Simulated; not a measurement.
Reactions of C3H5ClSi (`C#C[SiH2]CCl`).

Computed with an electronic-structure code on PBE0-D4/def2-TZVP structures; ΔE is electronic, products minus reactants. CCSD(T)/CBS adds triple-zeta CCSD(T) − MP2 to the extrapolated MP2 energy (def2 sets, frozen cores). This one scheme is used for every species. Functionals use def2-TZVPP. Elements past krypton have def2 core potentials. For I outer-core shells are correlated without core-valence functions, which leaves a few kJ/mol of doubt a bond. One conformer a species, not always the lowest.

```tsv
reaction	CCSD(T)/CBS(def2) (kcal/mol)
`C#C[SiH2]CCl` → `C=C1[SiH2]C1Cl`	19.0
`C#C[SiH2]CCl` → `C#CCCl` + `[SiH2]`	?
`C#C[SiH2]CCl` + H₂O → `C#C[SiH2]CO` + HCl	9.5
`C#C[SiH2]CCl` + `FC(Cl)Cl` → `C#C[SiH2]F` + `ClCC(Cl)Cl`	?
`C#C[SiH2]CCl` + `O[SiH](P)S` → `C#C[SiH2]P` + `O[SiH](S)CCl`	?
`C#C[SiH2]CCl` + `BS[SiH3]` → `C#C[SiH2]S[SiH3]` + `BCCl`	4.4
`C#C[SiH2]CCl` → `C#C[SiH](C)Cl`	-43.4
`C#C[SiH2]CCl` → `CC#C[SiH2]Cl`	-37.2
`C#C[SiH2]CCl` + `CI` → `ClCCI` + `C#C[SiH3]`	4.8
`C#C[SiH2]CCl` + H–F → `C#C[SiH2]F` + `CCl`	-33.2
```

(1) Fill in the missing values. (Best estimate.)

Largest T1 diagnostic: 0.014, for `BS[SiH3]`.

Answers

(1) The program gave: `C#C[SiH2]CCl` → `C#CCCl` + `[SiH2]`: +70.8 kcal/mol; `C#C[SiH2]CCl` + `FC(Cl)Cl` → `C#C[SiH2]F` + `ClCC(Cl)Cl`: -46.7 kcal/mol; `C#C[SiH2]CCl` + `O[SiH](P)S` → `C#C[SiH2]P` + `O[SiH](S)CCl`: -1.7 kcal/mol.

Wall times of runs on species here (2 to 11 atoms): PBE0-D4/def2-TZVPP single point (23 runs), 0.15 to 4.7 s each; PBE0-D4/def2-TZVP vibrational analysis (18 runs), 0.8 s to 4.4 min each. They ran on 2 to 4 threads of various AMD EPYC, Arm Neoverse and Intel Xeon processors (where recorded). Some hosts were shared, and the program was a development build.
